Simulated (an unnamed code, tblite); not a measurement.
Cost and result up the ladder for trans-[Co(NCS)2(acac)2]- (C12H14CoN2O4S2⁻) (35 atoms). The state is a singlet with charge -1. Geometry: PBE-D4/def2-SVP.

Cartesian coordinates in Å:
```
Co 0.0029 -0.0017 0.0019
N 1.6741 -0.0095 0.8611
C 2.7308 0.0449 1.4097
S 4.1763 0.1049 2.1584
N -1.6684 0.0060 -0.8572
C -2.7236 -0.0277 -1.4103
S -4.1674 -0.0637 -2.1639
O -0.7987 -0.7693 1.5547
C -0.8976 -2.0234 1.7528
C -1.5615 -2.3894 3.0656
C -0.4514 -3.0438 0.8853
C 0.1789 -2.7956 -0.3534
C 0.6156 -3.9591 -1.2215
O 0.4332 -1.6525 -0.8535
H -1.6517 -3.4830 3.2034
H -0.9743 -1.9598 3.9028
H -2.5687 -1.9272 3.1054
H -0.6053 -4.0875 1.1893
H 0.3926 -4.9387 -0.7593
H 1.7049 -3.8807 -1.4143
H 0.1067 -3.8908 -2.2046
O 0.8044 0.7658 -1.5504
C 0.8988 2.0198 -1.7512
C 1.5709 2.3854 -3.0599
C 0.4489 3.0402 -0.8857
C -0.1789 2.7921 0.3541
C -0.6303 3.9553 1.2149
O -0.4280 1.6488 0.8567
H 1.6388 3.4791 -3.2092
H 2.5890 1.9460 -3.0817
H 1.0043 1.9325 -3.8988
H 0.5985 4.0839 -1.1920
H -0.3825 4.9349 0.7656
H -0.1547 3.8751 2.2135
H -1.7264 3.8886 1.3715
```

The unnamed code on 2 threads of AMD EPYC 7R13 on a shared host and a share (18 GiB) of an NVIDIA H100 80GB HBM3; xTB runs through tblite. Times are rough, summed over both states, and most runs start from the orbitals of an earlier one. No level here is sound enough to serve as a yardstick. The other state is a triplet at its own geometry.

The xTB rows come from tblite. B3LYP takes the VWN-RPA correlation. HSE06 is defined as in plane-wave codes, on full-range PBE exchange. Correlated methods freeze 33 core orbitals; core or outer-core shells of Co are correlated, in sets that lack core-valence functions. The rows differ in basis, and correlated rows in double-zeta sets carry the largest basis error. Single mean-field runs in def2-TZVP are fitted with def2-universal-jkfit. The name describes the singlet; other states may take another shape.

Run but left out: HF/STO-3G (singlet: restricted singlet, unstable in another Hartree–Fock run and untested here); HF/def2-SVP, MP2/def2-SVP (singlet: restricted singlet, unstable towards broken spin symmetry).

Correlated methods converge slowly with the basis, most of all in double-zeta sets.

xTB has no spin-polarisation term.

```
                            level  functions  wall time  triplet − singlet (eV)                                  remarks
                         GFN2-xTB        113          –                    1.49                                        –
                         GFN1-xTB        127          –                    0.94                                        –
                 PBE-D4/def2-TZVP        761       13 s                    0.75  restricted SCF unstable in HF (singlet)
                 RPA@PBE/def2-SVP        389       18 s                    0.70  restricted SCF unstable in HF (singlet)
               B3LYP-D4/def2-TZVP        761       20 s                    0.72  restricted SCF unstable in HF (singlet)
r2SCAN-D4/def2-TZVP (with forces)        761       22 s                    0.78  restricted SCF unstable in HF (singlet)
  PBE0-D4/def2-TZVP (with forces)        761       27 s                    0.66  restricted SCF unstable in HF (singlet)
               HSE06-D4/def2-TZVP        761       39 s                    0.64  restricted SCF unstable in HF (singlet)
                ωB97X-V/def2-TZVP        761       58 s                    0.87  restricted SCF unstable in HF (singlet)
```
